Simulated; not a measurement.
## Nudged elastic band run: CH₆BNSi

Input file:

```yaml
crystal:
  periodic: [false, false, false]
  atoms:
    - { symbol: "N", position_ang: [-0.495764, 1.505429, 0.069383] }
    - { symbol: C, position_ang: [0.258723, 0.248924, 0.301375] }
    - { symbol: B, position_ang: [-0.552691, -1.032391, 0.732226] }
    - { symbol: Si, position_ang: [0.328478, -1.136003, -0.921813] }
    - { symbol: H, position_ang: [0.141866, 2.179548, -0.387784] }
    - { symbol: H, position_ang: [-0.697057, 1.932577, 0.99006] }
    - { symbol: H, position_ang: [1.186299, 0.37259, 0.860832] }
    - { symbol: H, position_ang: [-1.291379, -1.345088, 1.563062] }
    - { symbol: H, position_ang: [-0.399034, -1.03192, -2.137245] }
    - { symbol: H, position_ang: [1.603658, -1.744867, -1.067196] }
basis:
  gaussian: { orbitals: STO-3G }
hamiltonian:
  xc: hf
neb:
  order_check: false
  images: 5
  f_tol: 0.05
  max_iterations: 60
  final_atoms:
    - { symbol: "N", position_ang: [-0.21439763, 1.63826523, 0.48876681] }
    - { symbol: C, position_ang: [0.318467, 0.25535133, 0.40372208] }
    - { symbol: B, position_ang: [-0.47712665, -1.01789234, 0.82401702] }
    - { symbol: Si, position_ang: [0.29032917, -1.07857981, -0.8918676] }
    - { symbol: H, position_ang: [0.3125081, 2.22357513, -0.18308464] }
    - { symbol: H, position_ang: [-1.17853129, 1.63730417, 0.11611827] }
    - { symbol: H, position_ang: [1.30763245, 0.2232092, 0.85918976] }
    - { symbol: H, position_ang: [-1.27394016, -1.32132076, 1.60309832] }
    - { symbol: H, position_ang: [-0.56425661, -0.97845016, -2.02339621] }
    - { symbol: H, position_ang: [1.56241461, -1.63266298, -1.19366381] }
  initial_path:
    images:
      - { positions_ang: [[-0.495764, 1.505429, 0.069383], [0.258723, 0.248924, 0.301375], [-0.552691, -1.032391, 0.732226], [0.328478, -1.136003, -0.921813], [0.141866, 2.179548, -0.387784], [-0.697057, 1.932577, 0.99006], [1.186299, 0.37259, 0.860832], [-1.291379, -1.345088, 1.563062], [-0.399034, -1.03192, -2.137245], [1.603658, -1.744867, -1.067196]] }
      - { positions_ang: [[-0.41967995, 1.48679048, 0.09294182], [0.30948525, 0.25426107, 0.33500019], [-0.56220887, -0.9943987, 0.74387806], [0.39708886, -1.03228034, -0.94843943], [0.10316349, 2.09958623, -0.50918411], [-0.79990542, 1.8624305, 0.9513932], [1.24474857, 0.3719026, 0.91437104], [-1.27959937, -1.37662303, 1.54819428], [-0.45166505, -0.91044654, -2.09212778], [1.54167148, -1.81242328, -1.03312727]] }
      - { positions_ang: [[-0.3435959, 1.46815197, 0.11650064], [0.36024749, 0.25959814, 0.36862538], [-0.57172674, -0.95640639, 0.75553012], [0.46569973, -0.92855769, -0.97506586], [0.06446098, 2.01962447, -0.63058422], [-0.90275383, 1.792284, 0.91272641], [1.30319815, 0.3712152, 0.96791007], [-1.26781975, -1.40815805, 1.53332657], [-0.5042961, -0.78897309, -2.04701056], [1.47968496, -1.87997955, -0.99905854]] }
      - { positions_ang: [[-0.26751184, 1.44951345, 0.14005946], [0.41100974, 0.26493521, 0.40225057], [-0.5812446, -0.91841409, 0.76718217], [0.53431059, -0.82483503, -1.00169229], [0.02575847, 1.9396627, -0.75198432], [-1.00560225, 1.72213749, 0.87405961], [1.36164772, 0.3705278, 1.02144911], [-1.25604012, -1.43969308, 1.51845885], [-0.55692715, -0.66749963, -2.00189334], [1.41769844, -1.94753583, -0.96498982]] }
      - { positions_ang: [[-0.24980711, 1.51243071, 0.25629524], [0.38016216, 0.26174058, 0.40274107], [-0.54653862, -0.95157351, 0.78612712], [0.45298345, -0.90941662, -0.96508406], [0.12134168, 2.03430018, -0.5623511], [-1.06324526, 1.69385972, 0.6214125], [1.34364263, 0.3214216, 0.96736266], [-1.2620068, -1.40023564, 1.54667201], [-0.5593703, -0.77114981, -2.00906096], [1.46593716, -1.84257822, -1.04121448]] }
      - { positions_ang: [[-0.23210237, 1.57534797, 0.37253102], [0.34931458, 0.25854596, 0.40323158], [-0.51183263, -0.98473292, 0.80507207], [0.37165631, -0.99399822, -0.92847583], [0.21692489, 2.12893765, -0.37271787], [-1.12088827, 1.66558194, 0.36876538], [1.32563754, 0.2723154, 0.91327621], [-1.26797348, -1.3607782, 1.57488516], [-0.56181346, -0.87479999, -2.01622859], [1.51417588, -1.7376206, -1.11743915]] }
      - { positions_ang: [[-0.21439763, 1.63826523, 0.48876681], [0.318467, 0.25535133, 0.40372208], [-0.47712665, -1.01789234, 0.82401702], [0.29032917, -1.07857981, -0.8918676], [0.3125081, 2.22357513, -0.18308464], [-1.17853129, 1.63730417, 0.11611827], [1.30763245, 0.2232092, 0.85918976], [-1.27394016, -1.32132076, 1.60309832], [-0.56425661, -0.97845016, -2.02339621], [1.56241461, -1.63266298, -1.19366381]] }
```

Run as:

```bash
$ dft run input.yaml --threads 1 --pin off --max-ram 2048MiB --backend cpu --events-out ev --progress --plain --runs-dir out
```

Output, in part (warnings, iteration lines, the closing report on the highest movable image, with atoms numbered from 0):

```
NEB end point (image 0): max|allowed force component| = 5.322e-3 eV/Å (the criterion of neb.relax_end_points is 1.000e-2)
NEB end point (image 6): max|allowed force component| = 8.048e-3 eV/Å (the criterion of neb.relax_end_points is 1.000e-2)
NEB iter   1: max|band force component| = 1.150e1 eV/Å  barrier→ = 2.5176 eV  barrier← = 2.4207 eV  Δτ_max = 0.2000 Å  (205 SCF iters)
NEB iter   2: max|band force component| = 1.458e0 eV/Å  barrier→ = 0.7228 eV  barrier← = 0.6260 eV  Δτ_max = 0.1918 Å  (160 SCF iters)
NEB iter   3: max|band force component| = 1.763e0 eV/Å  barrier→ = 0.5088 eV  barrier← = 0.4120 eV  Δτ_max = 0.0988 Å  (155 SCF iters)
NEB iter   4: max|band force component| = 6.991e-1 eV/Å  barrier→ = 0.4028 eV  barrier← = 0.3060 eV  CI = image 3  Δτ_max = 0.1222 Å  (146 SCF iters)
NEB iter   5: max|band force component| = 4.296e-1 eV/Å  barrier→ = 0.5033 eV  barrier← = 0.4065 eV  CI = image 3  Δτ_max = 0.0544 Å  (140 SCF iters)
NEB iter   6: max|band force component| = 1.400e-1 eV/Å  barrier→ = 0.4944 eV  barrier← = 0.3976 eV  CI = image 3  Δτ_max = 0.0811 Å  (128 SCF iters)
NEB iter   7: max|band force component| = 2.662e-1 eV/Å  barrier→ = 0.4860 eV  barrier← = 0.3892 eV  CI = image 3  Δτ_max = 0.0407 Å  (132 SCF iters)
NEB iter   8: max|band force component| = 1.947e-1 eV/Å  barrier→ = 0.4773 eV  barrier← = 0.3805 eV  CI = image 3  Δτ_max = 0.0407 Å  (130 SCF iters)
NEB iter   9: max|band force component| = 1.398e-1 eV/Å  barrier→ = 0.4714 eV  barrier← = 0.3746 eV  CI = image 3  Δτ_max = 0.0698 Å  (132 SCF iters)
NEB iter  10: max|band force component| = 1.052e-1 eV/Å  barrier→ = 0.4635 eV  barrier← = 0.3667 eV  CI = image 3  Δτ_max = 0.0510 Å  (132 SCF iters)
NEB iter  11: max|band force component| = 8.614e-2 eV/Å  barrier→ = 0.4592 eV  barrier← = 0.3624 eV  CI = image 3  Δτ_max = 0.0476 Å  (130 SCF iters)
NEB iter  12: max|band force component| = 7.448e-2 eV/Å  barrier→ = 0.4564 eV  barrier← = 0.3596 eV  CI = image 3  Δτ_max = 0.0443 Å  (130 SCF iters)
NEB iter  13: max|band force component| = 6.862e-2 eV/Å  barrier→ = 0.4547 eV  barrier← = 0.3579 eV  CI = image 3  Δτ_max = 0.0425 Å  (129 SCF iters)
NEB iter  14: max|band force component| = 1.285e-1 eV/Å  barrier→ = 0.4537 eV  barrier← = 0.3569 eV  CI = image 3  Δτ_max = 0.0213 Å  (130 SCF iters)
NEB iter  15: max|band force component| = 4.846e-2 eV/Å  barrier→ = 0.4531 eV  barrier← = 0.3563 eV  CI = image 3  Δτ_max = 0.0230 Å  (131 SCF iters)
NEB iter  16: max|band force component| = 1.046e-1 eV/Å  barrier→ = 0.4528 eV  barrier← = 0.3560 eV  CI = image 3  Δτ_max = 0.0426 Å  (25 SCF iters)
NEB iter  17: max|band force component| = 2.884e-2 eV/Å  barrier→ = 0.4526 eV  barrier← = 0.3558 eV  CI = image 3  Δτ_max = 0.0000 Å  (375 SCF iters)
Total energy: -11006.64698312 eV, -404.4868160565 hartree
Atom 0 at    -0.249830     1.578519     0.251362 Å, force     0.000082    -0.003891     0.002034 eV/Å
Atom 1 at     0.319779     0.256323     0.325212 Å, force    -0.005485     0.001053     0.007700 eV/Å
Atom 2 at    -0.501013    -1.001851     0.762776 Å, force     0.001154    -0.001228    -0.002049 eV/Å
Atom 3 at     0.337879    -1.138091    -0.908994 Å, force     0.001809    -0.004164     0.005819 eV/Å
Atom 4 at     0.086420     2.259330    -0.417170 Å, force     0.000757     0.002706     0.002735 eV/Å
Atom 5 at    -1.043561     1.843980     0.818691 Å, force    -0.001334     0.002463    -0.002692 eV/Å
Atom 6 at     1.291276     0.220553     0.831280 Å, force     0.002311     0.001211    -0.011996 eV/Å
Atom 7 at    -1.317373    -1.258138     1.538473 Å, force    -0.000691     0.000664    -0.000625 eV/Å
Atom 8 at    -0.460866    -1.100501    -2.083617 Å, force     0.001722     0.002875    -0.000902 eV/Å
Atom 9 at     1.620388    -1.711326    -1.115111 Å, force    -0.000325    -0.001688    -0.000025 eV/Å
Dipole moment:     0.018965    -0.095428    -0.104612 e Å
```

The run converged. The band force fell under the threshold earlier too, but the program's further tests of the path sent the band on. A vibrational analysis at the climbing image gives one clearly imaginary mode, 873i cm⁻¹: a first-order saddle point. Limits of this set-up: minimal basis.

Final band (atoms are numbered from 1 in the order of the input):

```json
{"image": "0", "path coordinate (Å)": "0.00", "energy (eV)": "0.00", "height of N1 over the plane of its neighbours (Å)": "-0.43"}
{"image": "1", "path coordinate (Å)": "0.24", "energy (eV)": "0.02", "height of N1 over the plane of its neighbours (Å)": "-0.41"}
{"image": "2", "path coordinate (Å)": "0.47", "energy (eV)": "0.24", "height of N1 over the plane of its neighbours (Å)": "-0.23"}
{"image": "3", "path coordinate (Å)": "0.70", "energy (eV)": "0.45", "height of N1 over the plane of its neighbours (Å)": "0.02"}
{"image": "4", "path coordinate (Å)": "1.07", "energy (eV)": "0.15", "height of N1 over the plane of its neighbours (Å)": "0.38"}
{"image": "5", "path coordinate (Å)": "1.44", "energy (eV)": "0.11", "height of N1 over the plane of its neighbours (Å)": "0.42"}
{"image": "6", "path coordinate (Å)": "1.81", "energy (eV)": "0.10", "height of N1 over the plane of its neighbours (Å)": "0.43"}
```

Time of the run: 42 s on 1 thread of Arm Neoverse V1 (shared host), peak memory 0.08 GiB.
